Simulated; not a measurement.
Species: Ti XII. Configuration: [He] 2s1 2p6 3s2 (not the ground configuration). Calculated with a radial shooting solver on a logarithmic mesh with Libxc functionals: scalar-relativistic Kohn-Sham, BLYP, spin-polarised, spherical densities, finite nucleus; open shells are filled with parallel spins first; Fermi nuclear charge, rms radius 3.5921 fm.

X-ray form factor f0, the Fourier transform of the density (f0(0) = 11):

| sin(theta)/lambda (1/angstrom) | f0 (electrons) |
|---|---|
| 0.05 | 10.958 |
| 0.1 | 10.835 |
| 0.15 | 10.638 |
| 0.2 | 10.377 |
| 0.25 | 10.065 |
| 0.3 | 9.715 |
| 0.4 | 8.961 |
| 0.5 | 8.207 |
| 0.6 | 7.510 |
| 0.8 | 6.344 |
| 1 | 5.398 |
| 1.25 | 4.371 |
| 1.5 | 3.490 |
| 2 | 2.264 |

The calculation behind this took 0.13 s on one thread (processor not recorded).
